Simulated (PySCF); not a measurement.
Isomers of C4H10OSi2, one GFN2-xTB conformer each. Single-point energies are computed at PBE0/pcSseg-1 (PySCF, gas phase, no added dispersion term), electronic only.

Question: Rank them by PBE0/pcSseg-1 energy, lowest first (kcal/mol).
A. `[CH3:1][O:2][C:3]1=[C:4]([CH3:5])[SiH2:6][SiH2:7]1` with C1–O2–C3–C4 180°
B. `[OH:1][CH2:2][CH2:3][C:4]1=[CH:5][SiH2:6][SiH2:7]1` with H–O1–C2–C3 45°, O1–C2–C3–C4 -65°, C2–C3–C4–C5 95°
C. `[SiH3:1][SiH2:2][O:3][C@:4]12[CH2:5][C@H:6]1[CH2:7]2` with Si1–Si2–O3–C4 177°, Si2–O3–C4–C5 44°
D. `[SiH3]O[SiH]1CC=CC1`
E. `[CH2:1]=[CH:2][C@@H:3]1[CH2:4][Si@@H:5]([OH:6])[SiH2:7]1` with C1–C2–C3–C4 -138°, C4–Si5–O6–H 47°

Answer: D (0.0), E (44.1), A (67.7), B (68.1), C (85.8).

As drawn, the lowest has an Si–C bond and a C=C bond outside aromatic rings, which the highest lacks; the highest has a three-membered ring and an Si–Si bond, which the lowest lacks. Neighbours under 2.5 kcal/mol apart (COC1=C(C)[SiH2][SiH2]1 and OCCC1=C[SiH2][SiH2]1) can change places with a better method, another conformer or zero-point energy. GFN2-xTB itself gives, in the same order: 0.0, 64.1, 90.6, 98.8, 67.6. Both levels put the same isomer lowest; measured from each level's own lowest isomer, the values differ by up to 30.7 kcal/mol (OCCC1=C[SiH2][SiH2]1: 98.8 against 68.1).

Which frontier levels, dipoles and rotational constants go with these structures?

| SMILES | HOMO (eV, PBE0/pcSseg-1) | LUMO (eV) | dipole (D) | A, B, C (MHz) |
| --- | --- | --- | --- | --- |
| [SiH3]O[SiH]1CC=CC1 | -7.05 | 0.38 | 0.38 | 3887, 974.0, 918.4 |
| C=C[C@@H]1C[Si@@H](O)[SiH2]1 | -6.76 | -0.69 | 1.31 | 3912, 1015, 885.9 |
| COC1=C(C)[SiH2][SiH2]1 | -6.51 | -0.01 | 1.11 | 2372, 1522, 957.7 |
| OCCC1=C[SiH2][SiH2]1 | -7.62 | -0.67 | 1.61 | 3061, 1091, 945.1 |
| [SiH3][SiH2]O[C@]12C[C@H]1C2 | -6.60 | -0.36 | 0.89 | 5166, 827.0, 772.3 |

Run times: 5 timed runs behind this (PBE0/pcSseg-1 NMR shielding; inputs of 17 atoms) took 30 s to 1.8 min of wall time each (median 48 s), on one thread of various Arm Neoverse and Intel Xeon processors. The hosts were shared, so the times are rough.
